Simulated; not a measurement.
Values are calculated unless marked as measured or tabulated.
Q: These are the eigenvalues of the occupied orbitals of an atom or ion with whole-number occupations (hartree). Level of theory: Dirac Kohn-Sham, AM05, spin-unpolarised, spherical densities, finite nucleus; Fermi nuclear charge, rms radius of each element as measured or else 0.836 A^(1/3) + 0.57 fm (a radial shooting solver on a logarithmic mesh with Libxc functionals).

| orbital | eigenvalue |
|---|---|
| 1s1/2 | -5645.197 |
| 2s1/2 | -1116.658 |
| 2p1/2 | -1083.844 |
| 2p3/2 | -833.1593 |
| 3s1/2 | -304.2939 |
| 3p1/2 | -288.7601 |
| 3p3/2 | -229.3056 |
| 3d3/2 | -204.8564 |
| 3d5/2 | -193.7056 |
| 4s1/2 | -94.59140 |
| 4p1/2 | -87.25518 |
| 4p3/2 | -70.81883 |
| 4d3/2 | -59.26169 |
| 4d5/2 | -56.38907 |
| 4f5/2 | -41.18711 |
| 4f7/2 | -40.36991 |
| 5s1/2 | -34.49148 |
| 5p1/2 | -31.34132 |
| 5p3/2 | -26.70864 |
| 5d3/2 | -21.98232 |
| 5d5/2 | -21.24366 |
| 6s1/2 | -16.41087 |
| 5f5/2 | -15.58952 |
| 5f7/2 | -15.41999 |

Which element is it, and in what charge state? The configuration may be excited. Open shells, if any, are shared by 2j + 1.

A: Z = 103, lawrencium, charge +20: Lr20+ in [Hg] 5f3. The list shows which subshells hold electrons but not how many an open one holds; the 1s level, -5645.2 hartree, gives Z - s = 106.3 by -(Z - s)^2/2, which with screening and relativity narrows Z to a few neighbours, and the depths of the outer levels then fix element, charge and occupations together.

The run behind this took 0.14 s on one thread (processor not recorded).
